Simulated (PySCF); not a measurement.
Method: PBE-D3(BJ)/def2-TZVP // TPSS-D3(BJ)/def2-SVP (PySCF). All species are isolated molecules in the gas phase. 

Reference species: [Cu(CO)(CH3)] (neutral, multiplicity 1).

```json
{
 "coordination_number": "2",
 "LUMO": "-3.18 eV",
 "charge on the central atom (meta-Löwdin)": "0.52 e",
 "charge on the central atom (Mulliken)": "-0.11 e"
}
```

Changed species: [Cu(CNH)(CH3)] (L = CNH, X = CH3; the reference has L = CO, X = CH3).

Question: Give the shifts of the coordination number, LUMO, charge on the central atom (meta-Löwdin) and charge on the central atom (Mulliken).

Answer: the coordination number is nearly the same; the LUMO rises by 1.01 eV, to -2.17 eV; the charge on the central atom (meta-Löwdin) falls by 0.03 e, to 0.49 e; the charge on the central atom (Mulliken) decreases by 0.02 e, to -0.13 e.
